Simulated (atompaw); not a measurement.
**Pseudopotential generation for Pu: PAW (atompaw), PBE, scalar-relativistic.**

The input file (atompaw 4.2.0.5):

```
Pu 94
GGA-PBE scalarrelativistic loggrid 2001 logderivrange -10 5 376
7 7 6 5 0 0
7 1 0
6 2 0
5 3 6
0 0 0
c
c
c
c
c
v
v
c
c
c
c
v
v
c
c
v
v
c
v
3
2.85 2.75 2.75 1.70
n
n
n
y
4.55
n
custom polynom2 7 10 vanderbiltortho sinc
bessel
2.50
2.05
2.85
2.85
1.30
1.30
1.85
2.85
PWSCFOUT
UPFDX 0.0125d0 UPFXMIN -7.d0 UPFZMESH 94.d0
END
```

Command:

```bash
atompaw < Pu.input > Pu.log
```

Output (summary file):

```
Completed calculations for Pu (AE)

 Exchange-correlation type: GGA, Perdew-Burke-Ernzerhof

 Radial integration grid is logarithmic
 r0 =   7.3908065E-05 h =   6.9473581E-03   n =      2001 rmax =   8.0000000E+01

 Scalar relativistic calculation

 AEatom converged in  37 iterations
   nz     =  94.00
   delta  =       1.484739355274E-15

 All Electron Orbital energies:
  n  l      occupancy      energy
  1  0      2.0000000E+00 -8.9970028E+03
  2  0      2.0000000E+00 -1.6959972E+03
  3  0      2.0000000E+00 -4.3108648E+02
  4  0      2.0000000E+00 -1.1114489E+02
  5  0      2.0000000E+00 -2.4795206E+01
  6  0      2.0000000E+00 -3.6025233E+00
  7  0      2.0000000E+00 -2.8313314E-01
  2  1      6.0000000E+00 -1.3967792E+03
  3  1      6.0000000E+00 -3.4852455E+02
  4  1      6.0000000E+00 -8.4220482E+01
  5  1      6.0000000E+00 -1.6390272E+01
  6  1      6.0000000E+00 -1.6449949E+00
  7  1      0.0000000E+00 -7.0729468E-02
  3  2      1.0000000E+01 -2.7961356E+02
  4  2      1.0000000E+01 -5.8051015E+01
  5  2      1.0000000E+01 -7.7888959E+00
  6  2      0.0000000E+00 -9.6743864E-02
  4  3      1.4000000E+01 -3.0610205E+01
  5  3      6.0000000E+00 -1.4496073E-01

 Total energy
   Total                    :   -59142.10197689065535

 ---
 Completed calculations for Pu (SC)

 Exchange-correlation type: GGA, Perdew-Burke-Ernzerhof

 Radial integration grid is logarithmic
 r0 =   7.3908065E-05 h =   6.9473581E-03   n =      2001 rmax =   8.0000000E+01

 Scalar relativistic calculation

 SCatom converged in   4 iterations
   nz     =  94.00
   delta  =       9.159820936593E-16

 Valence Electron Orbital energies:
  n  l      occupancy      energy
   6  0      2.0000000E+00 -3.6025233E+00
   7  0      2.0000000E+00 -2.8313314E-01
   6  1      6.0000000E+00 -1.6449949E+00
   7  1      0.0000000E+00 -7.0729468E-02
   5  2      1.0000000E+01 -7.7888959E+00
   6  2      0.0000000E+00 -9.6743864E-02
   5  3      6.0000000E+00 -1.4496073E-01

 Total energy
   Total                    :   -59142.10197692583461
   Valence                  :    -1455.17369085172322

 PAW parameters:
       lmax =            3
         rc =    2.8697280898626132
        irc =         1522
   rc_shape =    2.7525617908165287
    rc_vloc =    2.7525617908165287
    rc_core =    1.7042886608407681
   Vloc: truncated form - Vps(r)=A.sin(qr)/r for r<rc
   Projector type: improved polynomial pseudization + Vanderbilt ortho.
   Sinc^2 compensation charge shape zeroed at   2.7526E+00

 Number of basis functions     8
 No.   n  nodes  l      Energy         Cp coeff         Occ
  1    6    5    0   -0.3602523E+01 -0.1099027E+01  0.2000000E+01
  2    7    6    0   -0.2831331E+00 -0.7015876E+01  0.2000000E+01
  3    6    4    1   -0.1644995E+01  0.1076555E+02  0.6000000E+01
  4    7    5    1   -0.7072947E-01 -0.3211616E+03  0.0000000E+00
  5    5    2    2   -0.7788896E+01 -0.1914878E+00  0.1000000E+02
  6    6    3    2   -0.9674386E-01 -0.4169962E+01  0.0000000E+00
  7    5    1    3   -0.1449607E+00 -0.3092555E+00  0.6000000E+01
  8  999    2    3    0.4550000E+01 -0.3031031E-01  0.0000000E+00

 Eigenvalues of overlap operator (in the basis of projectors):
    1        1.51763870E-01
    2        2.19334100E+00
    3        3.16486462E+00
    4        3.18223637E+00
    5        9.75887769E+00
    6        1.39136843E+02
    7        3.31617493E+02
    8        1.56582121E+04

 Orbital leakage outside PAW augmentation regions
   orb  is_core?  %out_of_sphere
   1 0    T           0.00
   2 0    T           0.00
   3 0    T           0.00
   4 0    T          -0.00
   5 0    T           0.00
   6 0    F           0.63
   7 0    F          82.10
   2 1    T           0.00
   3 1    T           0.00
   4 1    T           0.00
   5 1    T           0.00
   6 1    F           5.36
   7 1    F          96.78
   3 2    T           0.00
   4 2    T           0.00
   5 2    F           0.00
   6 2    F          61.34
   4 3    T           0.00
   5 3    F           5.47

 Summary of PAW energies
   Total valence energy     :  -1455.17372159436763
   Smooth energy            :     56.88496915341516
   One center               :  -1512.05869074778275
   Smooth kinetic           :     51.03230231307517
   Vloc energy              :     10.99879343649447
   Smooth exch-corr         :     -9.37723699424576
   One-center xc            :   -972.34531457262449
```

The run took about 11 s on one core of a shared server CPU.
